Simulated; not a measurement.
Consider the ligand exchange at a B–C bond: `NCB(O)Cl` + `O=C/C=C\O` → `O[B-]1(Cl)OC=CC=[O+]1` + CH₃NH₂.

Gas-phase electronic energies from the program, PBE0-D4/def2-TZVP geometries. CBS: MP2 limit from def2 TZ/QZ plus the TZ coupled-cluster correction, frozen cores. Functionals use def2-TZVPP. B3LYP here is the variant with VWN-RPA as its local correlation; programs differ in this. Each species was taken in one conformer, which may not be the lowest.

```tsv
level	ΔE (eV)
B3LYP-D4	-1.25
B2PLYP	-1.23
PBE-QIDH	-1.32
revPBE	-1.01
r2SCAN	-1.27
BHLYP	-1.32
CCSD(T)/def2-TZVPP	-1.28
SCS-MP2/def2-QZVPP	-1.27
```

Task: What does CCSD(T)/CBS give? (Estimate.)

Result: The calculation gave: -1.27 eV. The listed levels differ from it by 0.02, 0.04, -0.05, 0.26, 0.00, -0.05, -0.01, 0.00 eV.

Task: What do rigid-rotor, harmonic-oscillator terms from PBE0-D4/def2-TZVP frequencies (298.15 K, 1 bar) make of the CCSD(T)/CBS value? (Estimate.)

Result: The calculation gave: ΔZPE = +0.01 eV, ΔH = -1.25 eV, ΔS = -14 J/(mol·K), ΔG = -1.21 eV.

Largest T1 diagnostic among the species: 0.018.

From r2SCAN to r2SCAN0 (25 % exact exchange), in def2-TZVPP and without D4, ΔE moves by −0.06 eV. In def2-TZVPP, CCSD(T) changes the Hartree–Fock value by +0.13 eV (the triples alone add +0.01 eV) and MP2 changes it by +0.12 eV. Leaving LDA and LC-ωPBE aside and taking each functional with its dispersion term where it has one, the values, not all of them listed here, spread over 0.26 eV, from BHLYP-D4 to PBE-D4. LDA lies −0.17 eV from PBE without D4.

CCSD(T)/CBS has its own doubt, a few kJ/mol and more with outer-core shells, so smaller differences from it don't rank the levels.

Wall-clock times of runs on species here (7 to 12 atoms): PBE-D4/def2-TZVPP single point (4 runs), 1.1 to 2.3 s each; BHLYP-D4/def2-TZVPP single point (4 runs), 1.2 to 3 s each; MP2/def2-QZVPP single point (4 runs), 4.9 to 20 s each; PBE0-D4/def2-TZVP vibrational analysis (4 runs), 25 s to 2.8 min each. They ran on 2 to 8 threads of AMD EPYC 7B13 or Arm Neoverse V2 (where recorded). Some hosts were shared, so the times are rough. The program was a development build.
